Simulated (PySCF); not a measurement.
An unknown is described by computed data only.

Formula: C6H6O2.

| Quantity | Value |
| --- | --- |
| Dipole | 2.28 D [wB97X-D/def2-SVPD] |
| Polarisability | 78.1 au [wB97X-D/def2-SVPD] |
| Valence photoelectron | vertical ionisation energy: 8.36 eV [ΔSCF wB97X-D/def2-SVPD] |
| UV, first state | lowest singlet excitation: 5.16 eV (240 nm, f = 0.024) [TDDFT wB97X-D/def2-SVPD] |
| 13C NMR | chemical shifts (computed TMS as zero) by class: 168.4 (2 C), 143.0 (1 C), 107.1 (2 C), 106.3 (1 C) ppm [GIAO HF/pcSseg-1] |
| Rotational structure | rotational constants A, B, C: 3.785, 1.838, 1.237 GHz [PBE0-D3(BJ)/def2-SVP] |
| 1H NMR | chemical shifts (computed TMS as zero) by class: 7.41 (1 H), 6.86 (1 H), 6.09 (2 H), 4.00 (2 H) ppm [GIAO HF/pcSseg-1] |
| Triplet | lowest triplet excitation (Tamm–Dancoff): 4.13 eV [TDA wB97X-D/def2-SVPD] |
| Couplings | largest of the computed one-bond spin–spin couplings (means over like bonds): 13C–1H +169.6, 13C–1H +165.8, 13C–1H +164.0 (×2), 13C–13C +78.1 (×2), 17O–1H -77.7 (×2), 13C–13C +67.8 (×2), 13C–13C +66.3 (×2), 17O–13C +20.9 (×2) Hz [B3LYP/pcJ-1, spin–dipole term left out] |
| NMR, other nuclei | isotropic shieldings of nuclei other than C and H, by class: 237 (2 O) ppm [GIAO HF/pcSseg-1] |

The electronic properties come from PySCF, for the isolated species, density fitting. Levels stand in brackets. Isolated species at its PBE0-D3(BJ)/def2-SVP geometry (one conformer only). NMR classes are plain means over equivalent atoms (diastereotopic ones count apart unless rotation or inversion swaps them), as if these changed places fast.

Question: Give a SMILES that accounts for the data.

Answer: Numbering: `[OH:1][c:2]1[cH:3][cH:4][cH:5][c:6]([OH:7])[cH:8]1`. Its formula, C6H6O2, gives 4 degrees of unsaturation: 1 ring and 3 π bonds in the structure found (Kekulé form). 6 carbons fall into 4 classes; from least to most shielded: aromatic carbon bearing oxygen [C2/C6] (168.4 ppm, 2 C), aromatic CH carbon [C4] (143.0 ppm), aromatic CH carbon [C3/C5] (107.1 ppm, 2 C), aromatic CH carbon [C8] (106.3 ppm). Hydrogen classes from least to most shielded: 1 H on an aromatic CH carbon, C4 (7.41 ppm), 1 H on an aromatic CH carbon, C8 (6.86 ppm), 2 H on 2 aromatic CH carbons, C3/C5 (6.09 ppm), 2 H on 2 phenol-type oxygens, O1/O7 (4.00 ppm). The other shieldings belong to: 237 ppm, phenol-type oxygen [O1/O7]. The couplings run between: +169.6 Hz, aromatic CH carbon [C8] and its hydrogen; +165.8 Hz, aromatic CH carbon [C4] and its hydrogen; +164.0 Hz, aromatic CH carbon [C3] and its hydrogen (with 1 like pair); +78.1 Hz, aromatic carbon bearing oxygen [C2] and aromatic CH carbon [C8] (with 1 like pair); -77.7 Hz, phenol-type oxygen [O1] and its hydrogen (with 1 like pair); +67.8 Hz, aromatic carbon bearing oxygen [C2] and aromatic CH carbon [C3] (with 1 like pair); +66.3 Hz, aromatic CH carbon [C3] and aromatic CH carbon [C4] (with 1 like pair); +20.9 Hz, phenol-type oxygen [O1] and aromatic carbon bearing oxygen [C2] (with 1 like pair). The first electron is taken from the HOMO, whose largest Löwdin shares are 0.21 on each of 2 atoms of one kind (aromatic CH carbon) and 0.12 on each of 2 atoms of one kind (aromatic carbon bearing oxygen). The optimised geometry has point group C2v and is an asymmetric top. Structure: resorcinol (`OC1=CC=CC(O)=C1`). Computed isomers that give other values at the same levels: `C#CCC(=C)OC=O` (rotational constant A: 4.072 GHz; this holds for the one conformer computed); `CC(=O)c1ccoc1` (rotational constant A: 4.947 GHz; this holds for the one conformer computed); `CC(=O)c1ccco1` (rotational constant A: 4.876 GHz; this holds for the one conformer computed). The assignments are read from this structure; whether some other isomer fits the data as well wasn't checked.

The values belong to the conformer `[OH:1][c:2]1[cH:3][cH:4][cH:5][c:6]([OH:7])[cH:8]1`: H–O1–C2–C3 0°, H–O7–C6–C5 0°.

Wall times with 14 atoms in the input: HF/pcSseg-1 NMR shielding, 8.3 s; B3LYP/pcJ-1 indirect spin-spin coupling, 50 s; PBE0-D3(BJ)/def2-SVP geometry optimisation (4 runs), 42 s to 2.1 min each; TDDFT wB97X-D/def2-SVPD, 1.7 min. They ran on one thread of Intel Xeon 6975P-C (where recorded). Each time covers all that its run computed. Some hosts were shared, so the times are rough.
